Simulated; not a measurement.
Reaction R1 → P1, each structure at its B3LYP-D3(BJ)/def2-TZVP stationary point, reached from a drawn start; harmonic modes at that level show minima.
R1, ClGe2H7O (SMILES Cl.[GeH3][O][GeH3]) (charge 0, multiplicity 1):
```json
[
 {"atom": "O", "x (Å)": "0.0827", "y (Å)": "-0.1992", "z (Å)": "-0.1233"},
 {"atom": "Ge", "x (Å)": "-1.6331", "y (Å)": "-0.2621", "z (Å)": "0.4193"},
 {"atom": "H", "x (Å)": "-2.1443", "y (Å)": "-1.6238", "z (Å)": "-0.0572"},
 {"atom": "H", "x (Å)": "-2.3812", "y (Å)": "0.9110", "z (Å)": "-0.2377"},
 {"atom": "H", "x (Å)": "-1.6506", "y (Å)": "-0.1299", "z (Å)": "1.9522"},
 {"atom": "Ge", "x (Å)": "1.2699", "y (Å)": "1.1341", "z (Å)": "0.1114"},
 {"atom": "H", "x (Å)": "0.7062", "y (Å)": "2.3954", "z (Å)": "-0.5660"},
 {"atom": "H", "x (Å)": "2.5548", "y (Å)": "0.6357", "z (Å)": "-0.5544"},
 {"atom": "H", "x (Å)": "1.4389", "y (Å)": "1.3574", "z (Å)": "1.6245"},
 {"atom": "H", "x (Å)": "0.6575", "y (Å)": "-1.5791", "z (Å)": "-0.9622"},
 {"atom": "Cl", "x (Å)": "1.0994", "y (Å)": "-2.6396", "z (Å)": "-1.6064"}
]
```
P1, ClGe2H7O (SMILES [Cl][GeH3].[OH][GeH3]) (charge 0, multiplicity 1):
```xyz
11

Ge    -1.0660    -1.6291     1.0346
H     -1.5012    -3.0515     1.4117
H     -1.1345    -1.3961    -0.4751
H     -1.7998    -0.5647     1.8489
Cl     1.0517    -1.5167     1.5976
Ge     0.7819     1.4541    -1.3354
H     -0.2510     2.2999    -2.0888
H      0.8772     0.0319    -1.9223
H      2.1708     2.1210    -1.3349
O      0.1417     1.3738     0.3402
H      0.7291     0.8774     0.9236
```

P less R. No zero-point or thermal terms; no spin–orbit coupling. One arrangement of each flexible species, with no search for the lowest. No counterpoise correction.

Cores are frozen in the correlated methods. In cc and def2 sets filled d and f shells under p-block atoms count as core.

Run with an electronic-structure code (Gaussian orbitals). Each number belongs to the level named beside it.

Total energies in hartree:

| structure | PBE/def2-TZVPPD | B3LYP/def2-TZVPPD | CCSD(T)/def2-TZVPPD |
|---|---|---|---|
| R1 | -4692.803675 | -4693.838827 | -4690.049822 |
| P1 | -4692.815376 | -4693.849658 | -4690.058768 |

### Question
Work out the reaction energy at each level in kcal/mol (1 hartree = 627.50947 kcal/mol), and say how far PBE/def2-TZVPPD lies from CCSD(T)/def2-TZVPPD.

### Answer
- PBE/def2-TZVPPD: (-4692.815376) − (-4692.803675) = -0.011701 hartree = -7.34 kcal/mol
- B3LYP/def2-TZVPPD: (-4693.849658) − (-4693.838827) = -0.010831 hartree = -6.80 kcal/mol
- CCSD(T)/def2-TZVPPD: (-4690.058768) − (-4690.049822) = -0.008946 hartree = -5.61 kcal/mol
PBE/def2-TZVPPD less CCSD(T)/def2-TZVPPD: -1.73 kcal/mol. CCSD(T)/def2-TZVPPD is the level counted from, the highest shown, and no exact or measured value.

The program is a quantum-chemistry and plane-wave code.
